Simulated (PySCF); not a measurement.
## Assignment exercise: C₉H₈F₂O

Numbering as in the mapped SMILES `[CH2:1]=[CH:2][c:3]1[cH:4][cH:5][cH:6][cH:7][c:8]1[O:9][CH:10]([F:11])[F:12]` (H(Xn): hydrogen on atom n). Ha(C1) is cis to C3; Hb(C1) is trans to C3.

Gas phase, non-relativistic Hamiltonian, a single conformation, one averaged value for each set of equivalent atoms. Geometry: GFN2-xTB; shielding tensors at PBE0/pcSseg-1 (GIAO); PySCF 2.14.0 with density-fitted response routines.

δ = σ(ref) − σ, references computed at the same level: TMS for $^{13}$C (186.93 ppm), $^{1}$H (31.72 ppm).

(1) Assign these signals to the numbered atoms. $^{13}$C{$^{1}$H} NMR (computed): δ 158.1, 138.4, 136.7, 135.2, 132.8, 131.5, 131.4, 125.9, 123.6.

(2) Assign these signals to the numbered atoms. $^{1}$H NMR (400 MHz, computed): δ 8.02 (d, 1H), 7.68 (m, 1H), 7.65 (m, 1H), 7.62 (m, 1H), 7.45 (m, 1H), 6.24 (m, 1H), 6.22 (m, 1H), 5.82 (m, 1H).

Answers

(1) 
158.1 → C8, aromatic carbon bearing oxygen: an ipso carbon deshielded by its heteroatom
138.4 → C2, alkene CH: as expected for a trigonal carbon in a double bond
136.7 → C3, substituted aromatic carbon
135.2 → C6, aromatic CH: the aromatic region
132.8 → C5, aromatic CH
131.5 → C4, aromatic CH
131.4 → C7, aromatic CH
125.9 → C10, sp3 CH bonded to 2 F and O: 3 electronegative neighbours deshield it
123.6 → C1, terminal =CH2 carbon: as expected for a trigonal carbon in a double bond

C2 and C3; C3 and C6; C5 and C4; C4 and C7 lie closer than the usual error of such a calculation, so a measured spectrum could show them in the other order.

(2) 
| δ (ppm) | atoms | environment | reason |
| --- | --- | --- | --- |
| 8.02 | H(C4) | hydrogen on an aromatic CH | ring-current deshielding |
| 7.68 | H(C7) | hydrogen on an aromatic CH | – |
| 7.65 | H(C6) | hydrogen on an aromatic CH | – |
| 7.62 | H(C5) | hydrogen on an aromatic CH | – |
| 7.45 | H(C2) | hydrogen on an alkene CH | attached to an sp2 carbon and in the plane of the double bond |
| 6.24 | Ha(C1) | hydrogen on a terminal =CH2 carbon | olefinic region |
| 6.22 | H(C10) | hydrogen on an sp3 CH bonded to 2 F and O | its carbon carries F and O, an electronegative neighbour |
| 5.82 | Hb(C1) | hydrogen on a terminal =CH2 carbon | olefinic region |

H(C7) and H(C6); H(C6) and H(C5); Ha(C1) and H(C10) lie closer than the usual error of such a calculation, so a measured spectrum could show them in the other order.

Splittings by $^{19}$F in the carbon and heteronuclear signals aren't shown, as no couplings were computed. Shifts are as computed. Against solution values, carbons near 30 ppm lie about +3 ppm off and those near 130 ppm about +5 ppm. Of 1211 compounds with measured shifts, 218 miss one by over three times the rms of a fit or turn the order of signals round; such compounds aren't used in these exercises. Multiplicities follow the n + 1 count of equivalent neighbours, as no J values were calculated; m marks all less simple cases, F and P coupling included.

Time and hardware: the PBE0/pcSseg-1 NMR shielding run behind this (20 atoms in its input) needed 47 s of wall time on one thread (processor not recorded).
